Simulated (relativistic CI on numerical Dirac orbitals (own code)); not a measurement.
## Th³⁶⁺: q coefficients and field-shift factors

Calculated at this level of theory: Dirac-Coulomb-Breit CI, orbitals from a KLI potential per configuration, derivatives by finite differences, unscaled Slater integrals, QED left out (own radial code, finite nucleus).

Configurations in the expansion (outside the closed core [Ar] 3d10 4p6 4d10): 4s2.4f8, 4s.4f9, 4f10. Levels of other configurations are missing.

With x = (α/α₀)² − 1 an excitation energy changes as ω = ω₀ + qx; K = 2q/ω₀ is the relative enhancement. Terms are leading LS components, so labels can repeat. The field-shift factor is F = δν/δ⟨r²⟩ for the transition from the lowest level.

Lowest level 4s2.4f8 7F_6.

| Level | ω₀ (cm⁻¹) | q (cm⁻¹) | K | F (GHz/fm²) |
| --- | --- | --- | --- | --- |
| 4s2.4f8 5D_4 | 16002.6 | -10180 | -1.27 | -0.499 |
| 4s2.4f8 5D_2 | 47160.1 | 6313 | 0.268 | 1.35 |
| 4s2.4f8 7F_5 | 53446.1 | 76310 | 2.86 | 6.86 |
| 4s2.4f8 7F_3 | 66930.9 | 75490 | 2.26 | 7.03 |
| 4s2.4f8 7F_6 | 74285.0 | 39330 | 1.06 | 4.48 |
| 4s2.4f8 7F_0 | 74753.1 | 47370 | 1.27 | 4.99 |
| 4s2.4f8 7F_1 | 83589.4 | 87020 | 2.08 | 8.21 |
| 4s2.4f8 3H_4 | 98110.0 | 51460 | 1.05 | 5.85 |
| 4s2.4f8 5L_10 | 102087.1 | 50570 | 0.991 | 6.09 |
| 4s2.4f8 3I_7 | 107738.9 | 50260 | 0.933 | 6.04 |
| 4s2.4f8 3K_8 | 119609.8 | 54380 | 0.909 | 6.64 |
| 4s2.4f8 5H_5 | 119943.0 | 62670 | 1.04 | 7.18 |
| 4s2.4f8 5L_9 | 125103.3 | 59760 | 0.955 | 7.21 |

At this charge energies of transitions that change n are usually good to better than 1 %, and those within a shell (Δn = 0) to a few per cent. Terms inside the open d or f shell come out 10 to 20 % too wide with unscaled integrals.
